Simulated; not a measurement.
Reaction (cleavage of the Ga–Ge bond): `[OH][GaH][GeH3]` + CH₃OH → `C[O][GaH][OH]` + GeH₄

Program: an electronic-structure code. Geometries: PBE0-D4/def2-TZVP. ΔE: electronic, gas phase. CCSD(T)/CBS adds triple-zeta CCSD(T) − MP2 to the extrapolated MP2 energy (def2 sets, frozen cores). This one scheme is used for every species. DFT in def2-TZVPP. For Ga, Ge outer-core shells are correlated without core-valence functions, which leaves a few kJ/mol of doubt a bond. Scalar relativity is left out up to krypton. Each species was taken in one conformer, which may not be the lowest.

`[OH][GaH][GeH3]`:

Cartesian coordinates in Å:
```
O -1.752 1.548 0.384
Ga -1.169 0.015 -0.336
Ge 1.171 -0.601 -0.004
H -1.082 2.037 0.865
H -2.286 -0.754 -1.113
H 1.903 -0.741 -1.351
H 1.289 -1.953 0.724
H 1.926 0.448 0.832
```

CH₃OH:

Z-matrix (Å, degrees):
```
C
O 1 1.409
H 1 1.097 2 112.4
H 1 1.090 2 107.0 3 -118.5
H 1 1.097 2 112.4 3 123.0
H 2 0.959 1 108.5 3 -61.6
```

`C[O][GaH][OH]`:

Cartesian coordinates in Å:
```
C -0.998 -1.117 0.269
O 0.327 -0.840 0.659
Ga 1.203 0.606 0.134
O 0.224 1.656 -0.929
H -1.031 -2.071 -0.268
H -1.426 -0.344 -0.378
H -1.631 -1.208 1.159
H 2.659 0.869 0.585
H 0.673 2.449 -1.229
```

GeH₄:

Cartesian coordinates in Å:
```
Ge 0.000 0.000 0.000
H -0.639 -1.384 0.168
H -1.092 1.034 -0.301
H 1.003 -0.037 -1.160
H 0.729 0.387 1.293
```

| level | ΔE (kcal/mol) | difference from CCSD(T)/CBS |
| --- | --- | --- |
| LDA (SPW92) | -4.3 | 1.2 |
| PBE-D4 | -2.8 | 2.7 |
| revPBE-D4 | -3.5 | 2.0 |
| r2SCAN0-D4 | -5.0 | 0.5 |
| ωB97M-V | -5.3 | 0.2 |
| B2PLYP | -6.5 | -1.0 |
| PBE-QIDH | -5.3 | 0.2 |
| PBE | -2.5 | 3.0 |
| PBE0 | -2.8 | 2.7 |
| r2SCAN0 | -4.9 | 0.6 |
| RPA@PBE/def2-TZVPP | -6.9 | -1.4 |
| CCSD/def2-SVP | -9.7 | -4.2 |
| HF/def2-TZVPP | -8.1 | -2.6 |
| SCS-MP2/def2-TZVPP | -8.2 | -2.7 |
| HF/CBS(def2) | -8.6 | -3.1 |
| CCSD/CBS(def2) | -5.3 | 0.2 |
| CCSD(T)/CBS | -5.5 | 0 |

Largest T1 diagnostic among the species: 0.015.

Leaving LDA and LC-ωPBE aside and taking each functional with its dispersion term where it has one, the values, not all of them listed here, spread over 4.5 kcal/mol, from B97M-V to PBE-D4. LDA lies −1.7 kcal/mol from PBE without D4. At CCSD(T), def2-SVP lies −4.4 kcal/mol from the extrapolated value and def2-TZVPP −1.2 kcal/mol. From BLYP to BHLYP (50 % exact exchange), in def2-TZVPP and without D4, ΔE moves by −1.4 kcal/mol.

CCSD(T)/CBS has its own doubt, a few kJ/mol and more with outer-core shells, so smaller differences from it don't rank the levels.

Wall-clock times of runs on species here (5 to 9 atoms): revPBE-D4/def2-TZVPP single point (4 runs), 0.65 to 1.9 s each on 2 to 4 threads; PBE0-D4/def2-TZVPP single point (4 runs), 0.7 to 3 s each on 2 to 4 threads; CCSD(T)/def2-SVP single point (4 runs), 0.55 to 7 s each on 2 to 4 threads; B97M-V/def2-TZVPP single point (4 runs), 2.3 to 8.5 s each on 2 to 4 threads; wB97M-V/def2-TZVPP single point (4 runs), 2.8 to 11 s each on 2 to 4 threads; PBE0-D4/def2-TZVP vibrational analysis (4 runs), 17 s to 2.4 min each on 2 to 4 threads, plus one NVIDIA H100 GPU for one of the runs. The processor was AMD EPYC 7R13 (where recorded). Some hosts and some GPUs were shared, so the times are rough. The program was a development build.
